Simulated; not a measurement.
Consider the ligand exchange at a B–C bond: `BC(C)(Cl)Cl` + `[AlH2][SH]` → `B[S][AlH2]` + `CC(Cl)Cl`.

Gas-phase electronic energies from the program, PBE0-D4/def2-TZVP geometries. CCSD(T)/CBS is the MP2 limit (def2-TZVPP, def2-QZVPP) plus CCSD(T) − MP2 in def2-TZVPP, frozen cores. This one scheme is used for every species. Close contacts that the SMILES don't draw, and that count in the energies: Cl···B 2.11 Å in `BC(C)(Cl)Cl`.

```csv
species,CCSD(T)/CBS(def2) energy (Eh)
`BC(C)(Cl)Cl`,-1023.44722
`[AlH2][SH]`,-641.61836
`B[S][AlH2]`,-667.02114
`CC(Cl)Cl`,-998.07052
```

Q: Work out ΔE.

A: ΔE = (-667.02114) + (-998.07052) − (-1023.44722) − (-641.61836) = -0.02608 Eh = -68.5 kJ/mol.

Q: What do rigid-rotor, harmonic-oscillator terms from PBE0-D4/def2-TZVP frequencies (298.15 K, 1 bar) make of the CCSD(T)/CBS value? (An estimate is asked.)

A: Computed: ΔZPE = +8.4 kJ/mol, ΔH = -60.2 kJ/mol, ΔS = 12 J/(mol·K), ΔG = -63.6 kJ/mol.

Largest T1 diagnostic among the species: 0.014.

From BLYP to BHLYP (50 % exact exchange), in def2-TZVPP and without D4, ΔE moves by −11.3 kJ/mol. The D4 term adds +3.8 kJ/mol with B3LYP and +2.1 kJ/mol with PBE0; it sums over pairs of atoms, weighted by their polarisabilities, and B3LYP, whose exchange is more repulsive, gets the larger term. Leaving LDA and LC-ωPBE aside and taking each functional with its dispersion term where it has one, the values, not all of them listed here, spread over 18.5 kJ/mol, from BHLYP-D4 to revPBE-D4. LDA lies +12.4 kJ/mol from PBE without D4.

B3LYP here is the variant with VWN-RPA as its local correlation; programs differ in this.

Wall times of runs on species here (5 to 10 atoms): revPBE-D4/def2-TZVPP single point (4 runs), 1.4 to 2.4 s each; PBE0-D4/def2-TZVPP single point (4 runs), 1.6 to 3.3 s each; MP2/def2-QZVPP single point (3 runs), 9.5 to 20 s each; PBE0-D4/def2-TZVP vibrational analysis (4 runs), 32 s to 2.4 min each. They ran on 2 to 4 threads of Arm Neoverse V1 or Arm Neoverse V2 (where recorded). Some hosts were shared, and the program was a development build.
